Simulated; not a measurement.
Reactions of `FCCOCF`.

Isolated molecules relaxed with PBE0-D4/def2-TZVP; ΔE leaves out vibrations. CCSD(T)/CBS adds triple-zeta CCSD(T) − MP2 to the extrapolated MP2 energy (def2 sets, frozen cores). This one scheme is used for every species. DFT in def2-TZVPP. def2 core potentials past Kr. For Sn outer-core shells are correlated without core-valence functions, which leaves a few kJ/mol of doubt a bond. One conformer a species, not always the lowest.

```tsv
reaction	CCSD(T)/CBS(def2) (kcal/mol)
`FCCOCF` + `CCO` → `CCOCCF` + `OCF`	-0.8
`FCCOCF` + `[SH][SnH3]` → `FC[S][SnH3]` + `COCF`	?
`FCCOCF` + `O=CO` → `O=COCF` + `COCF`	8.2
`FCCOCF` + NH₃ → `NCOCF` + `CF`	5.9
`FCCOCF` + `C=C` → `C=CCCF` + `OCF`	-11.2
`FCCOCF` + CH₄ → `CCOCCF` + H–F	?
```

**Question.** Fill in the missing values. (Best estimate.)

**Answer.** The calculation gave: `FCCOCF` + `[SH][SnH3]` → `FC[S][SnH3]` + `COCF`: +5.6 kcal/mol; `FCCOCF` + CH₄ → `CCOCCF` + H–F: -3.1 kcal/mol.

Largest T1 diagnostic: 0.016, for `O=CO`.

Wall-clock times of runs on species here: PBE0-D4/def2-TZVP vibrational analysis (13 runs), 1.2 s to 2.9 min each. They ran on 2 to 8 threads of various AMD EPYC, Arm Neoverse and Intel Xeon processors (where recorded). Some shared hosts; development build.
